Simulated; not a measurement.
The gradient vanishes at this geometry of GaF2 (point group D∞h).

```xyz
3

Ga     0.0000     0.0000     0.0000
F      0.0000     0.0000     1.8206
F      0.0000     0.0000    -1.8206
```
Charge 0, spin multiplicity 2.

Task: A frequency calculation with PBE-D3(BJ)/def2-TZVP, unrestricted as run follows. What does it show?

Result: Saddle of order 2, 173i, 173i cm⁻¹. Harmonic wavenumbers (cm⁻¹): 173i, 173i, 502, 586. The lowest imaginary mode moves mainly F2, F3, Ga1. Stepping along it and relaxing lowers the energy by 10.9 kcal/mol: the bonds are kept, in a shape that is bent, 118° (that point against this one: sorted bond angles differing by up to 62°), and the point group is then C2v (minimum). The finite-difference Hessian keeps the D3 coordination weights fixed. At the final point <S²> = 0.75.
